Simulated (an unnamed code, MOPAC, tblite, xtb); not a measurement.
# CH3F3Si (methyltrifluorosilane): the zero-point energy at each level's own minimum, rung by rung

CH3F3Si, singlet, SMILES `C[Si](F)(F)F`. Each level relaxes the structure for itself.

Each level gives the zero-point energy at each level's own minimum (kJ/mol). The values are calculated.

```tsv
level	kind	program	value (kJ/mol)
MNDO	semi-empirical	MOPAC	128.0
PM7	semi-empirical	MOPAC	109.5
GFN2-xTB	semi-empirical	xtb	117.9
GFN1-xTB	semi-empirical	tblite	114.9
HF/STO-3G	Hartree–Fock	unnamed code	143.7
HF/3-21G	Hartree–Fock	unnamed code	132.1
HF/6-31G* (Cartesian functions)	Hartree–Fock	unnamed code	129.9
PBE/def2-SVP	GGA	unnamed code	117.5
PBE0-D4/def2-TZVP	global hybrid	unnamed code	121.6
B3LYP/6-31G* (Cartesian functions)	global hybrid	unnamed code	122.7
```

Harmonic and unscaled. The values span 109.5 to 143.7 kJ/mol. Without the sets that lack polarisation functions the rows with a basis span only 117.5 to 129.9 kJ/mol.
